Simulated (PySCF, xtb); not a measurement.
Al(Et)(OH)(OMe) (C3H9AlO2), SMILES [O](C)[Al]([OH])[CH2]C.

GFN2-xTB in xtb at its own geometry gives an orbital gap of 4.20 eV and a dipole moment of 0.41 D.

The structure is a stationary point at B3LYP-D3(BJ)/def2-SVP. Other conformers were not sampled.

Question: What does PySCF with PBE/def2-TZVP give? (Estimate from the structure and the level; the computed values follow.)

Answer: gap 5.52 eV (levels -6.39 and -0.88 eV), dipole 1.20 D.
